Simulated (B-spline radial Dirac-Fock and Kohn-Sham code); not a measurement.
## X-ray scattering factor of Po⁴⁺

System: the Po⁴⁺ ion, [Xe] 4f14 5d10 6s1 6p1 (not the ground configuration).

Input file task.json (cfg lists n, l and occupation; rrms is the nuclear radius in fm):

```json
{"items": [{
  "Z": 84,
  "q": 4,
  "cfg": [[1, 0, 2], [2, 0, 2], [2, 1, 6], [3, 0, 2], [3, 1, 6], [3, 2, 10], [4, 0, 2], [4, 1, 6], [4, 2, 10], [4, 3, 14], [5, 0, 2], [5, 1, 6], [5, 2, 10], [6, 0, 1], [6, 1, 1]],
  "A": 209,
  "rrms": 5.5628,
  "do": ["scatter"],
  "s": [0.0, 0.03, 0.04, 0.05, 0.06, 0.08, 0.1, 0.12, 0.15, 0.18, 0.22, 0.27, 0.33, 0.41, 0.5, 0.62, 0.76, 0.93, 1.14, 1.4, 1.72, 2.11, 2.59],
  "pz": [0, 0.1, 0.2, 0.3, 0.4, 0.5, 0.6, 0.8, 1.0, 1.2, 1.4, 1.6, 1.8, 2.0, 2.5, 3.0, 4.0, 5.0, 7.0, 10.0, 15.0, 20.0, 30.0, 40.0, 60.0, 100.0],
  "hv_scatter": [2000, 5000, 10000, 17479.3, 20000, 30000, 500000, 1000000]
}]}
```

Command: `python xray_run.py task.json out`

Method: configuration-average Dirac-Fock orbitals. Computed with an atomic code on a B-spline grid. f₀ is the Fourier transform of the spherical electron density, S the Waller-Hartree incoherent function, and s = sin θ/λ. The electron scattering factor follows from the Mott-Bethe formula f_e = 0.023934 Å⁻¹·(Z − f₀)/s².

| s (Å⁻¹) | f₀ | S | f_e (Å) |
| --- | --- | --- | --- |
| 0 | 80.000 | 0.000 | – |
| 0.03 | 79.742 | 0.284 | 113.230 |
| 0.04 | 79.544 | 0.498 | 66.660 |
| 0.05 | 79.291 | 0.766 | 45.079 |
| 0.06 | 78.987 | 1.084 | 33.329 |
| 0.08 | 78.231 | 1.841 | 21.573 |
| 0.1 | 77.298 | 2.723 | 16.040 |
| 0.12 | 76.213 | 3.684 | 12.943 |
| 0.15 | 74.354 | 5.192 | 10.260 |
| 0.18 | 72.296 | 6.703 | 8.646 |
| 0.22 | 69.370 | 8.657 | 7.235 |
| 0.27 | 65.614 | 10.978 | 6.036 |
| 0.33 | 61.199 | 13.635 | 5.011 |
| 0.41 | 55.735 | 17.049 | 4.024 |
| 0.5 | 50.338 | 20.751 | 3.223 |
| 0.62 | 44.367 | 25.399 | 2.468 |
| 0.76 | 38.803 | 30.209 | 1.873 |
| 0.93 | 33.339 | 34.971 | 1.402 |
| 1.14 | 27.792 | 39.603 | 1.035 |
| 1.4 | 22.446 | 44.362 | 0.752 |
| 1.72 | 18.057 | 49.405 | 0.533 |
| 2.11 | 15.018 | 54.620 | 0.371 |
| 2.59 | 12.663 | 59.608 | 0.255 |

f₀ starts at the number of electrons, 80, and has fallen to half at s ≈ 0.73 Å⁻¹. The sum of ⟨r²⟩ over the electrons is 39.11 bohr². For an ion f_e diverges as s goes to zero, because of the net charge.
